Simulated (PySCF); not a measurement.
In (SMILES [In+]), charge +1, singlet (core potentials on In).

The PySCF input:
```python
from pyscf import gto, scf

mol = gto.Mole()
mol.atom = '''
    In    0.000000    0.000000    0.000000
'''
mol.basis = 'def2-sv(p)'
mol.ecp = {'In': 'def2-sv(p)'}
mol.charge = 1
mol.spin = 0
mol.verbose = 4
mol.build()

mf = scf.RHF(mol)
mf.kernel()
```

What HOMO-LUMO gap does PySCF with HF/def2-SV(P) give?

12.29 eV

What is the computed total energy (HF/def2-SV(P))?

-189.015290 Ha

Give the number of basis functions at the level HF/def2-SV(P).

26

Predict the HOMO energy from HF/def2-SV(P).

-17.27 eV
